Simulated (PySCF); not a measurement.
Compound: C11H12.
Atom-mapped SMILES: `[CH2:1]=[CH:2][C@H:3]([CH3:4])[c:5]1[cH:6][cH:7][c:8]2[c:9]([cH:10]1)[CH2:11]2` (hydrogens: H12, H13 on C1; H14 on C2; H15 on C3; H16, H17, H18 on C4; H19 on C6; H20 on C7; H21 on C10; H22, H23 on C11)

Method: PBE0-D3(BJ)/def2-SVP geometry optimisation, gas phase in PySCF.

Problem. What internal coordinates does the optimisation give?

Solution. 
```csv
bond,length (Å)
C1=C2,1.333
C2–C3,1.505
C3–C4,1.532
C3–C5,1.519
C5–C6,1.405
C6–C7,1.409
C7–C8,1.377
C8–C9,1.351
C9–C10,1.375
C9–C11,1.493
C5–C10,1.416
C8–C11,1.493
C1–H12,1.095
C1–H13,1.093
C2–H14,1.098
C3–H15,1.102
"C4–H16, C4–H17, C4–H18",1.101
C6–H19,1.094
C7–H20,1.093
C10–H21,1.093
C11–H22,1.101
C11–H23,1.101
```

Bonds in one row agree within 0.01 Å and their mean is given. A selection of angles:
```csv
angle,degrees
C1–C2–C3,125.1
C2–C3–C4,111.0
C2–C3–C5,110.6
C4–C3–C5,112.2
C3–C5–C6,119.5
C3–C5–C10,120.1
C6–C5–C10,120.4
C5–C6–C7,123.4
C6–C7–C8,113.5
C7–C8–C9,123.7
C7–C8–C11,173.2
C9–C8–C11,63.1
C8–C9–C10,124.7
C8–C9–C11,63.1
C10–C9–C11,172.2
C5–C10–C9,114.3
C8–C11–C9,53.8
```

Torsions: C1–C2–C3–C4 -116° (anticlinal); C2–C3–C5–C6 -111° (anticlinal).

Of the pairs four or more bonds apart, H15···H19 is among the closest relative to their van der Waals radii: 2.24 Å, 93 % of the sum of Bondi's values. The C–C distances run from 1.333 Å (C1=C2, drawn double) to 1.532 Å (C3–C4, drawn single), a spread of 0.199 Å. The 3-membered ring C8–C9–C11 has internal angles of 53.8° to 63.1°. The 6-membered ring C5–C6–C7–C8–C9–C10 has internal angles of 113.5° to 124.7° (sum 720°, against 720° for a flat polygon); it is planar, 0.00 Å rms from its mean plane, widest ring torsion 0°.

Point group: C1 (no symmetry element, even within 0.4 Å). No PBE0-D3(BJ)/def2-SVP frequencies stand behind this structure, so it isn't proved a minimum. The numbers are those of one conformer.

Time and hardware: the PBE0-D3(BJ)/def2-SVP geometry optimisation behind this (23 atoms in its input) took 4.9 min (wall time) on one thread (processor not recorded).
